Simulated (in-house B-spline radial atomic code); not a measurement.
Es³⁺: [Rn] 5f10

Level of theory: Dirac-Kohn-Sham LC-wPBE, spherical fractional occupations, Fermi nucleus of rms radius 5.85048 fm; calculated with a B-spline radial code for spherical atoms.

Z_r = [3n² - l(l+1)]/(2<r>); Z_e = n√(-2ε); the last column is Slater's effective charge. Values are occupation-weighted means over j. An effective charge above Z reflects the relativistic contraction of the inner shells.

```json
{"shell": "1s", "electrons": "2", "ε (eV)": "-138620", "<r> (bohr)": "0.0122", "Z_r": "122.91", "Z_e": "100.94", "Slater": "98.70"}
{"shell": "2s", "electrons": "2", "ε (eV)": "-26668", "<r> (bohr)": "0.05032", "Z_r": "119.25", "Z_e": "88.55", "Slater": "94.85"}
{"shell": "2p", "electrons": "6", "ε (eV)": "-22120", "<r> (bohr)": "0.04774", "Z_r": "104.74", "Z_e": "80.64", "Slater": "94.85"}
{"shell": "3s", "electrons": "2", "ε (eV)": "-6912.4", "<r> (bohr)": "0.1315", "Z_r": "102.67", "Z_e": "67.62", "Slater": "87.75"}
{"shell": "3p", "electrons": "6", "ε (eV)": "-5647.4", "<r> (bohr)": "0.1363", "Z_r": "91.73", "Z_e": "61.12", "Slater": "87.75"}
{"shell": "3d", "electrons": "10", "ε (eV)": "-4436.3", "<r> (bohr)": "0.1262", "Z_r": "83.20", "Z_e": "54.17", "Slater": "77.85"}
{"shell": "4s", "electrons": "2", "ε (eV)": "-1859.8", "<r> (bohr)": "0.2839", "Z_r": "84.54", "Z_e": "46.77", "Slater": "71.25"}
{"shell": "4p", "electrons": "6", "ε (eV)": "-1440.6", "<r> (bohr)": "0.3064", "Z_r": "75.06", "Z_e": "41.16", "Slater": "71.25"}
{"shell": "4d", "electrons": "10", "ε (eV)": "-993.52", "<r> (bohr)": "0.3198", "Z_r": "65.66", "Z_e": "34.18", "Slater": "59.85"}
{"shell": "4f", "electrons": "14", "ε (eV)": "-573.81", "<r> (bohr)": "0.3106", "Z_r": "57.96", "Z_e": "25.98", "Slater": "48.45"}
{"shell": "5s", "electrons": "2", "ε (eV)": "-452.4", "<r> (bohr)": "0.5789", "Z_r": "64.78", "Z_e": "28.83", "Slater": "41.35"}
{"shell": "5p", "electrons": "6", "ε (eV)": "-316.45", "<r> (bohr)": "0.6504", "Z_r": "56.12", "Z_e": "24.11", "Slater": "41.35"}
{"shell": "5d", "electrons": "10", "ε (eV)": "-166.91", "<r> (bohr)": "0.7589", "Z_r": "45.46", "Z_e": "17.51", "Slater": "27.85"}
{"shell": "6s", "electrons": "2", "ε (eV)": "-92.345", "<r> (bohr)": "1.273", "Z_r": "42.43", "Z_e": "15.63", "Slater": "12.75"}
{"shell": "6p", "electrons": "6", "ε (eV)": "-58.435", "<r> (bohr)": "1.557", "Z_r": "34.03", "Z_e": "12.43", "Slater": "12.75"}
{"shell": "5f", "electrons": "10", "ε (eV)": "-35.562", "<r> (bohr)": "1.094", "Z_r": "28.78", "Z_e": "8.08", "Slater": "17.85"}
```

The least bound orbital is 5f7/2 at -34.74 eV, while the most diffuse is 6p3/2 (<r> = 1.637 bohr against 1.108 bohr): energy order and size order differ.

Spin-orbit splittings of the orbital energies (j = l + 1/2 above j = l - 1/2 when positive): 2p 5548 eV, 3p 1303 eV, 3d 252.3 eV, 4p 352 eV, 4d 62.86 eV, 4f 17.35 eV, 5p 90.16 eV, 5d 13.42 eV, 6p 15.14 eV, 5f 1.915 eV.

For the 1s electron the small component carries 15.1 % of the norm, the zero-frequency Breit interaction raises the level by 663.6 eV, self-energy by 476 eV, and vacuum polarisation lowers it by 133.1 eV.

Caution: exact exchange at fractional occupations of open shells leaves self-interaction of up to several eV.

The calculation behind this needed 31 s of wall time on one thread (processor not recorded).
